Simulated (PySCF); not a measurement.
Saddle point of CH5F2NSi, closed shell (CH₅F₂NSi ([CH3][NH][SiH]([F])[F]) → CH₅N ([CH3][NH2]) + SiF₂ (still joined by a long Si–N bond); bonds formed: N2–H4; bonds broken: Si1–H4; bonds weakened to dative contacts: Si1–N2), PBE0-D4/def2-TZVP structure:

```tsv
atom	x (Å)	y (Å)	z (Å)
Si1	-1.0697	0.7856	1.0584
N2	0.3409	-0.1993	0.4298
C3	0.6287	-0.6277	-0.9360
H4	-0.5547	-0.7182	1.3896
F5	-1.9892	0.7717	-0.2618
F6	-0.6027	2.3169	1.1857
H7	1.1698	-0.1277	1.0131
H8	-0.3137	-0.7410	-1.4715
H9	1.2289	0.1197	-1.4627
H10	1.1615	-1.5799	-0.9446
```

Energies are electronic, without zero-point energy. Barriers and step energies count from the start structure reached by relaxing down the imaginary mode; all methods use the PBE0-D4 structures, on which another method's saddle can fall below an end. Computed with PySCF 2.14 with density fitting (its default auxiliary sets; JK sets also for MP2 and CCSD(T)) (basis: def2-TZVPP, with def2-QZVPP for the basis limit); correlated methods freeze the cores. B3LYP uses VWN-RPA correlation. Extrapolation: Hartree–Fock as exp(−7.88 √X), correlation as X^−2.97.

```
   method  barrier (kJ/mol)  step energy (kJ/mol)
    SPW92             251.6                 112.4
   PBE-D4             262.3                 110.9
r2SCAN-D4             291.6                 136.6
  PBE0-D4             297.3                 127.4
 B3LYP-D4             301.0                 124.8
 BHLYP-D4                 ?                 141.6
  wB97M-V                 ?                 120.7
       HF                 ?                 162.7
      MP2             318.7                 143.8
     CCSD             331.2                 136.7
  CCSD(T)             315.6                 132.5
```

Problem. Fill in the withheld barriers. (An estimate is asked for; the value comes from the calculation.)

Solution. By the calculation: BHLYP-D4 340.8; HF 399.7; wB97M-V 310.4 kJ/mol. Each is the energy of the saddle less that of the start structure, by the same method.

For comparison, the barrier by CCSD(T) at an estimated basis limit (MP2 extrapolated from triple and quadruple zeta, plus CCSD(T) − MP2 in triple zeta) is 312.8 kJ/mol.

T1 diagnostic: at most 0.014. The restricted Hartree–Fock reference is unstable towards an unrestricted one at one or more of these structures.

Losses and insertions of silylenes and their heavier kin drive the gas-phase chemistry of silicon and germanium vapour deposition.

Labels in which every atom is bracketed show which atoms are joined, not bond orders.

For scale, one of the runs: CCSD(T)/def2-TZVPP, 236 basis functions, launched by `OMP_NUM_THREADS=4 python run.py`. Hardware: 4 CPU threads of an Intel Xeon, shared host. Wall time 31 min; peak host memory 5.2 GiB.
